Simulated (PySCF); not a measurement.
Species: [W(PH2)(CO)5]-, C5H2O5PW (charge -1 and singlet state).
Cartesian coordinates in Å at the PBE0-D3(BJ)/def2-SVP level; atoms count from 1:
```
atom  x, y, z in Å
W1     0.002   -0.151   -0.343
P2    -0.012   -0.125    2.335
H3     1.031    0.836    2.569
H4    -1.028    0.867    2.559
C5     0.009   -0.129   -2.337
O6     0.012   -0.098   -3.500
C7     2.047   -0.164   -0.212
O8     3.196   -0.168   -0.101
C9    -2.044   -0.143   -0.231
O10   -3.194   -0.138   -0.132
C11    0.006    1.890   -0.142
O12    0.004    3.030    0.024
C13   -0.016   -2.200   -0.258
O14   -0.031   -3.351   -0.187
```

The closed-shell ground state was solved at several levels (PySCF, density fitting, gas phase). Atoms past krypton carry effective core potentials; spin–orbit coupling is left out. The geometry's basis has no diffuse functions, a weakness for an anion. No diffuse functions stand in pcSseg-1 (def2-TZVP on W), which bears on an anion's orbital energies.

| level | basis functions | total energy (Eh) | HOMO (eV) | LUMO (eV) | gap (eV) |
| --- | --- | --- | --- | --- | --- |
| B3LYP/pcSseg-1 (def2-TZVP on W) | 244 | -976.5193 | -1.76 | 2.17 | 3.93 |
| PBE0/def2-SVPD | 290 | -975.2468 | -2.09 | 2.17 | 4.26 |

Q: What might PBE0/pcSseg-1 (def2-TZVP on W) (244 basis functions) give for the same quantities?

A: Total energy -975.7105 Eh, HOMO -1.97 eV, LUMO 2.35 eV, gap 4.32 eV.

Q: Over all these levels, which gives the widest orbital gap and which the narrowest?

A: PBE0/pcSseg-1 (def2-TZVP on W) (global hybrid, 25 % exact exchange) has the widest, 4.32 eV, and B3LYP/pcSseg-1 (def2-TZVP on W) (global hybrid, 20 % exact exchange) the narrowest, 3.93 eV. The two share the basis. From the narrowest to the widest the HOMO moves by -0.21 eV and the LUMO by +0.18 eV.

Wall-clock times with 14 atoms in the input: B3LYP/pcSseg-1 W:def2-TZVP NMR shielding, 34 s; PBE0/pcSseg-1 W:def2-TZVP NMR shielding, 47 s; TDDFT PBE0/def2-SVPD, 79 s. They ran on one thread of AMD EPYC 9R45. The times give a sense of scale, and aren't a controlled comparison. The hosts were shared with other jobs.
